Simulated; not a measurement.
Initial-state core-level shifts of the fermium ion Fm3+ when its valence configuration changes from [Rn] 5f11. Calculated with a radial shooting solver on a logarithmic mesh with Libxc functionals: Dirac Kohn-Sham, PBE, spin-unpolarised, spherical densities, point nucleus; open shells fill j = l - 1/2 first. Shifts are changes of the shell-averaged eigenvalues in eV (positive: less bound).

| valence | 2s | 2p | 3p | 4d |
|---|---|---|---|---|
| 5f10 6d1 | -5.790 | -5.771 | -6.214 | -6.160 |
| 5f10 7s1 | -8.059 | -8.040 | -8.435 | -8.369 |
| 5f10 7p1 | -9.042 | -9.022 | -9.419 | -9.356 |
| 5f9 7s2 | -16.716 | -16.677 | -17.522 | -17.343 |
| 5f8 7p3 | -29.523 | -29.453 | -30.810 | -30.470 |
| 5f10.5 7s0.5 | -3.948 | -3.939 | -4.130 | -4.102 |
| 5f8.5 7p2.5 | -24.017 | -23.961 | -25.060 | -24.811 |
| 5f9.5 7p1.5 | -13.772 | -13.741 | -14.359 | -14.248 |
| 5f7 6d1 7p3 | -36.345 | -36.246 | -38.236 | -37.716 |

Timing: 10 timed runs behind this needed 0.28 to 0.31 s of wall time each (median 0.29 s), on one thread (processor not recorded).
